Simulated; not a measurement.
The numbers below are computed, except where a source is named.
Ta3+, configuration [Xe] 4f14 5d2.

Code: a radial shooting solver on a logarithmic mesh with Libxc functionals. Model: Dirac Kohn-Sham, B86b exchange with PBE correlation, spin-unpolarised, spherical densities, finite nucleus; open shells fill j = l - 1/2 first; Fermi nuclear charge, rms radius 5.3507 fm.

Energy parts (eV):
part                       energy
total                  -425126.61
kinetic                 477038.86
electron-nucleus      -1058160.01
Hartree                 164642.04
exchange-correlation     -8647.50

Orbitals (lengths in bohr, moments of r in powers of bohr; r(90%) holds 90 % of the orbital's charge):
\begin{tabular}{lrrrrrrr}
orbital & occ. & eigenvalue (eV) & <r^2> & <r^4> & <1/r> & r(90%) & small-component weight \\ \hline
1s1/2 & 2 & -67287.96 & 0.0004788 & 6.208e-07 & 85.40 & 0.0340 & 7.56e-02 \\
2s1/2 & 2 & -11576.73 & 0.007317 & 0.00009340 & 20.74 & 0.122 & 1.71e-02 \\
2p1/2 & 2 & -11067.05 & 0.005232 & 0.00005639 & 20.71 & 0.108 & 1.72e-02 \\
2p3/2 & 4 & -9796.695 & 0.006436 & 0.00008122 & 17.50 & 0.118 & 1.55e-02 \\
3s1/2 & 2 & -2673.422 & 0.04786 & 0.003464 & 7.613 & 0.300 & 5.61e-03 \\
3p1/2 & 2 & -2446.422 & 0.04397 & 0.003065 & 7.529 & 0.292 & 5.55e-03 \\
3p3/2 & 4 & -2172.931 & 0.05059 & 0.004017 & 6.699 & 0.312 & 5.09e-03 \\
3d3/2 & 4 & -1788.944 & 0.03932 & 0.002742 & 6.591 & 0.285 & 4.97e-03 \\
3d5/2 & 6 & -1729.375 & 0.04114 & 0.002978 & 6.394 & 0.291 & 4.84e-03 \\
4s1/2 & 2 & -567.2786 & 0.2378 & 0.08222 & 3.194 & 0.659 & 1.84e-03 \\
4p1/2 & 2 & -473.6026 & 0.2458 & 0.09032 & 3.084 & 0.676 & 1.75e-03 \\
4p3/2 & 4 & -410.6542 & 0.2817 & 0.1187 & 2.796 & 0.724 & 1.57e-03 \\
4d3/2 & 4 & -256.5754 & 0.3095 & 0.1554 & 2.578 & 0.775 & 1.38e-03 \\
4d5/2 & 6 & -245.0114 & 0.3233 & 0.1696 & 2.509 & 0.792 & 1.33e-03 \\
5s1/2 & 2 & -100.5770 & 1.354 & 2.697 & 1.225 & 1.58 & 4.00e-04 \\
5p1/2 & 2 & -73.3098 & 1.658 & 4.188 & 1.097 & 1.76 & 3.27e-04 \\
5p3/2 & 4 & -64.4040 & 1.941 & 5.748 & 0.9985 & 1.91 & 2.82e-04 \\
4f5/2 & 6 & -53.6216 & 0.5064 & 0.6288 & 2.021 & 1.06 & 9.14e-04 \\
4f7/2 & 8 & -51.6363 & 0.5246 & 0.6803 & 1.990 & 1.08 & 8.93e-04 \\
5d3/2 & 2 & -29.4686 & 3.835 & 24.82 & 0.7053 & 2.77 & 1.43e-04 \\
5d5/2 & 0 & -28.6528 & 4.030 & 27.33 & 0.6859 & 2.84 & 1.36e-04 \\
6s1/2 & 0 & -27.0660 & 8.082 & 93.28 & 0.4752 & 3.83 & 7.60e-05 \\
6p1/2 & 0 & -20.9522 & 10.85 & 168.8 & 0.4089 & 4.45 & 5.85e-05 \\
6p3/2 & 0 & -19.6169 & 12.19 & 211.8 & 0.3845 & 4.71 & 5.35e-05 \\
\end{tabular}

The highest occupied level is 5d3/2 at -29.469 eV. For comparison, the ionisation energy in NIST's Atomic Spectra Database is 35 eV (theoretical). In exact Kohn-Sham theory the highest level is minus the ionisation energy, but local and semilocal functionals leave it too shallow, through self-interaction and a potential that decays too fast; potentials with the right tail come closer. The electron density at the nucleus is 1.313e+06 e/bohr^3. Summed over all electrons, <r^2> = 34.81 bohr^2, which gives a Langevin (diamagnetic) susceptibility term of -27.6 x 10^-6 cm^3/mol.

Beside tabulated values, note that spin-unpolarised runs miss the spin-polarisation part of the exchange energy of open shells.

Cost: the calculation behind this took 0.25 s (wall time) on one thread (processor not recorded).
